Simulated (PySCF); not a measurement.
# Correlation energy of S³⁺ (sulfur, charge +3)

[Ne] 3s2 3p1, 2P determinant. Calculation: PySCF 2.14, in dyall-acv3z (19s12p6d4f, 113 functions); the spin-free X2C one-electron Hamiltonian (Gaussian nucleus). Frozen: [Ne]; 3 electrons correlated; the 23 highest virtual orbitals of each spin left out.

```csv
level,correlation energy (mhartree)
CCSD,-71.75
(T),-1.07
CCSD(T),-72.82
```

Diagnostics: T1 = 0.011, D1 = 0.0239, largest double amplitude 0.106.

Cost of the coupled-cluster step: of the order of 18 core-seconds, for 3 correlated electrons.
